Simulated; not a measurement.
Bh2+, configuration [Rn] 5f13 6d4 7s2 (not the ground configuration).

Method: Dirac Kohn-Sham, LDA (Slater exchange, Perdew-Wang correlation), spin-unpolarised, spherical densities, point nucleus; open shells fill j = l - 1/2 first; computed with a radial shooting solver on a logarithmic mesh with Libxc functionals.

Energy parts (eV):
part                       energy
total                 -1139145.08
kinetic                1573546.82
electron-nucleus      -3105227.17
Hartree                 409423.44
exchange-correlation    -16888.18

Orbitals (lengths in bohr, moments of r in powers of bohr):
1s1/2: occ. 2; eigenvalue (eV) -170069.7; <r^4> 8.201e-08; <1/r> 169.6
2s1/2: occ. 2; eigenvalue (eV) -33823.12; <r^4> 0.00001019; <1/r> 44.57
2p1/2: occ. 2; eigenvalue (eV) -32732.19; <r^4> 5.518e-06; <1/r> 44.27
2p3/2: occ. 4; eigenvalue (eV) -24321.00; <r^4> 0.00001447; <1/r> 27.21
3s1/2: occ. 2; eigenvalue (eV) -8953.691; <r^4> 0.0003654; <1/r> 15.73
3p1/2: occ. 2; eigenvalue (eV) -8466.205; <r^4> 0.0003012; <1/r> 15.56
3p3/2: occ. 4; eigenvalue (eV) -6452.993; <r^4> 0.0006040; <1/r> 11.01
3d3/2: occ. 4; eigenvalue (eV) -5744.884; <r^4> 0.0003672; <1/r> 10.92
3d5/2: occ. 6; eigenvalue (eV) -5382.866; <r^4> 0.0004405; <1/r> 10.18
4s1/2: occ. 2; eigenvalue (eV) -2502.966; <r^4> 0.006961; <1/r> 6.702
4p1/2: occ. 2; eigenvalue (eV) -2275.974; <r^4> 0.006840; <1/r> 6.565
4p3/2: occ. 4; eigenvalue (eV) -1712.818; <r^4> 0.01253; <1/r> 5.010
4d3/2: occ. 4; eigenvalue (eV) -1373.730; <r^4> 0.01210; <1/r> 4.844
4d5/2: occ. 6; eigenvalue (eV) -1278.939; <r^4> 0.01407; <1/r> 4.582
4f5/2: occ. 6; eigenvalue (eV) -832.3383; <r^4> 0.01204; <1/r> 4.362
4f7/2: occ. 8; eigenvalue (eV) -805.0002; <r^4> 0.01292; <1/r> 4.264
5s1/2: occ. 2; eigenvalue (eV) -635.0181; <r^4> 0.1051; <1/r> 3.078
5p1/2: occ. 2; eigenvalue (eV) -537.8679; <r^4> 0.1180; <1/r> 2.955
5p3/2: occ. 4; eigenvalue (eV) -381.8301; <r^4> 0.2178; <1/r> 2.351
5d3/2: occ. 4; eigenvalue (eV) -244.4463; <r^4> 0.3048; <1/r> 2.142
5d5/2: occ. 6; eigenvalue (eV) -221.8730; <r^4> 0.3597; <1/r> 2.034
5f5/2: occ. 6; eigenvalue (eV) -63.8063; <r^4> 1.036; <1/r> 1.618
5f7/2: occ. 7; eigenvalue (eV) -59.5820; <r^4> 1.156; <1/r> 1.575
6s1/2: occ. 2; eigenvalue (eV) -122.0883; <r^4> 2.068; <1/r> 1.330
6p1/2: occ. 2; eigenvalue (eV) -89.7649; <r^4> 2.952; <1/r> 1.210
6p3/2: occ. 4; eigenvalue (eV) -60.4209; <r^4> 6.456; <1/r> 0.9541
6d3/2: occ. 4; eigenvalue (eV) -25.4126; <r^4> 23.72; <1/r> 0.7018
6d5/2: occ. 0; eigenvalue (eV) -23.1490; <r^4> 30.09; <1/r> 0.6576
7s1/2: occ. 2; eigenvalue (eV) -24.3784; <r^4> 69.78; <1/r> 0.5111

The highest occupied level is 7s1/2 at -24.378 eV. Summed over all electrons, <r^2> = 63.71 bohr^2, which gives a Langevin (diamagnetic) susceptibility term of -50.5 x 10^-6 cm^3/mol.

Time and hardware: the run behind this took 0.25 s on one thread (processor not recorded).
